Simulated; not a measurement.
Values are calculated unless marked as measured or tabulated.
All-electron atom: Bh in [Rn] 5f14 6d5 7s2. Level of theory: Dirac Kohn-Sham, PBE, spin-unpolarised, spherical densities, point nucleus; open shells fill j = l - 1/2 first (a radial shooting solver on a logarithmic mesh with Libxc functionals).

Spin-orbit splittings of the eigenvalues, e(l+1/2) - e(l-1/2), with zeta = 2 splitting/(2l+1) and mean radii in bohr:

shell  occ.  splitting (eV)  zeta (eV)  <r> j=l-1/2  <r> j=l+1/2
2p        6            8421       5614      0.03450      0.04706
3p        6            2016       1344       0.1074       0.1297
3d       10           362.1      144.9       0.1109       0.1171
4p        6           563.5      375.7       0.2445       0.2860
4d       10           94.82      37.93       0.2781       0.2894
4f       14           27.33      7.809       0.2696       0.2749
5p        6           154.8      103.2       0.5077       0.5921
5d       10           22.32      8.926       0.6347       0.6615
5f       14           4.076      1.164       0.8226       0.8450
6p        6           27.64      18.43        1.148        1.408
6d        5           1.579     0.6314        2.131        2.362

Timing: the calculation behind this took 0.29 s of wall time on one thread (processor not recorded).
